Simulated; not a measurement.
Process, species as SMILES: CCCCF → CCC[CH]F + H atom (the C-H bond at the site shown breaks; other sites are not compared here)
Structures are relaxed separately at B3LYP-D3(BJ)/def2-TZVP, one conformer each, not searched for the lowest. Frequencies are from the program.
Geometry of the first species:
```xyz
14

C      2.3825    -0.0633     0.1131
C      0.9360    -0.5022    -0.0928
C     -0.0194     0.6772    -0.2610
C     -1.4626     0.2688    -0.4475
F     -1.9331    -0.3902     0.6964
H      2.7424     0.5242    -0.7353
H      2.4809     0.5554     1.0083
H      3.0459    -0.9220     0.2286
H      0.6081    -1.1071     0.7555
H      0.8683    -1.1463    -0.9758
H      0.0489     1.3417     0.6059
H      0.2721     1.2722    -1.1342
H     -2.1090     1.1347    -0.6063
H     -1.5790    -0.4245    -1.2850
```
Charge 0, spin multiplicity 1.

Quantity: bond dissociation energy (enthalpy at 298 K, with B3LYP-D3(BJ) rigid-rotor harmonic-oscillator terms), in kcal/mol. Cores are frozen in the correlated levels unless marked. Open shells are spin-unrestricted. Spin-orbit coupling is left out. No relativistic terms. CBS(X,Y): correlation extrapolated as X^-3; Hartree-Fock from the larger set. The bracket is a focal-point correction in the basis named.

```json
[
 {"level": "r2SCAN-D4/def2-TZVPD", "program": "unnamed code + dftd4", "bond dissociation energy (kcal/mol)": "93.2"},
 {"level": "CAM-B3LYP-D3(BJ)/def2-TZVPD", "program": "unnamed code + dftd3", "bond dissociation energy (kcal/mol)": "97.1"}
]
```

Problem. Estimate the value at RI-MP2/CBS(cc-pVTZ,cc-pVQZ)+[CCSD(T)-MP2]/cc-pVTZ as computed with an electronic-structure code.

Solution. 100.4 kcal/mol, so CAM-B3LYP-D3(BJ)/def2-TZVPD differs from it by -3.3 kcal/mol.
